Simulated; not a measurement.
Th1.25+, configuration [Rn] 6d(up 1, down 1) 7s(up 0.75, down 0) (fractional occupations, a model configuration). All-electron calculation, scalar-relativistic Kohn-Sham, SCAN, spin-polarised, spherical densities, finite nucleus; meta-GGA in the generalised Kohn-Sham scheme; Fermi nuclear charge, rms radius 5.7848 fm. Program: a radial shooting solver on a logarithmic mesh with Libxc functionals.

Radial electron density D(r) = 4 pi r^2 rho(r):

```
   r/bohr * D(r) (the largest magnitude, 174, reaches the edge; | marks zero)
0.0006559 |  *
0.0007697 |   *
0.0008961 |    *
 0.001052 |      *
 0.001234 |       *
 0.001448 |         *
 0.001686 |           *
 0.001978 |              *
 0.002322 |                *
 0.002725 |                    *
 0.003197 |                       *
 0.003722 |                          *
 0.004368 |                              *
 0.005126 |                                 *
 0.006015 |                                    *
 0.007003 |                                      *
 0.008218 |                                        *
 0.009644 |                                        *
  0.01132 |                                       *
  0.01328 |                                     *
  0.01546 |                                   *
  0.01814 |                                   *
  0.02129 |                                    *
  0.02499 |                                        *
  0.02909 |                                             *
  0.03413 |                                                  *
  0.04006 |                                                      *
  0.04701 |                                                      *
  0.05516 |                                                  *
  0.06422 |                                              *
  0.07536 |                                           *
  0.08844 |                                            *
   0.1038 |                                                 *
   0.1208 |                                                    *
   0.1418 |                                                 *
   0.1664 |                                        *
   0.1953 |                                *
   0.2291 |                               *
   0.2667 |                                   *
    0.313 |                                     *
   0.3673 |                                *
   0.4311 |                      *
   0.5018 |               *
   0.5889 |            *
   0.6911 |          *
    0.811 |         *
   0.9517 |      *
    1.108 |    *
      1.3 |   *
    1.526 |  *
    1.791 | *
    2.085 | *
    2.446 |*
    2.871 |*
    3.369 *
    3.953 *
    4.602 *
    5.401 *
    6.338 *
    7.438 *
    8.659 *
    10.16 *
```

D(r) has 4 maxima, at r = 0.00897, 0.0437, 0.122, 0.303 bohr, and minima at 0.0179, 0.0772, 0.217 bohr, inside which lie 1.84, 10.87, 30.14 electrons.

Timing: the run behind this took 0.29 s (wall time) on one thread (processor not recorded).
